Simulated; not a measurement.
`CCB(Cl)Br` + H₂S → `CCB(S)Cl` + HBr at 700 K and 1 bar (ligand exchange at a B–Br bond).

Program: an electronic-structure code. Geometries: PBE0-D4/def2-TZVP. ΔE: electronic, gas phase. CCSD(T)/CBS adds triple-zeta CCSD(T) − MP2 to the extrapolated MP2 energy (def2 sets, frozen cores). This one scheme is used for every species. For Br outer-core shells are correlated without core-valence functions, which leaves a few kJ/mol of doubt a bond. Scalar relativity is left out up to krypton. One conformer a species, not always the lowest.

```
    species  CCSD(T)/CBS energy (Eh)  H − E (kJ/mol)  S (J/(mol·K))
`CCB(Cl)Br`              -3137.09686           259.4          463.9
        H₂S               -398.97279            64.8          236.9
 `CCB(S)Cl`               -962.14888           289.8          472.9
        HBr              -2573.91920            36.5          223.7
```

H − E and S are ideal-gas, rigid-rotor, harmonic terms from PBE0-D4/def2-TZVP, for one conformer and one mirror image of each species. 1 Eh = 2625.50 kJ/mol, R = 8.31446 J/(mol·K).

**Question.** By hand: ΔE, ΔH, ΔS and ΔG.

**Answer.** ΔE = (-962.14888) + (-2573.91920) − (-3137.09686) − (-398.97279) = 0.00157 Eh = 4.1 kJ/mol. Δ(H − E) = 289.8 + 36.5 − 259.4 − 64.8 = 2.1, so ΔH = 6.2 kJ/mol. ΔS = 472.9 + 223.7 − 463.9 − 236.9 = -4.2 J/(mol·K). ΔG = 6.2 − 700 × (-4.2)/1000 = 9.1 kJ/mol.

**Question.** By hand: the equilibrium constant, and the temperature at which ΔG would vanish if ΔH and ΔS stayed fixed.

**Answer.** log₁₀ K = −ΔG/(RT ln 10) = -0.7. ΔH and −TΔS have one sign here, so there is no such temperature.

TΔS isn't small against ΔH here. A doubt of 5 kJ/mol in ΔE shifts log₁₀ K by 0.4 here. Other conformers and mirror images would add mixing entropy, several J/(mol·K) or more a flexible species. Modes under 60 cm⁻¹, often nearly free rotors, make the harmonic entropy too high. These are equilibria of isolated gas molecules and say nothing of rates. Largest T1 diagnostic: 0.012 (customary marks: 0.02 for closed shells, 0.045 for open ones).

ΔS is within the doubt of such terms, so its sign, and with it that verdict, could turn.

Wall-clock times of runs on species here (2 to 11 atoms): PBE0-D4/def2-TZVP relaxation (4 runs), 0.6 to 33 s each; PBE0-D4/def2-TZVP vibrational analysis (4 runs), 2.9 s to 2.9 min each. They ran on 2 to 4 threads of AMD EPYC 7R13 or Arm Neoverse V1 (where recorded). Some hosts were shared, so the times are rough. The program was a development build.
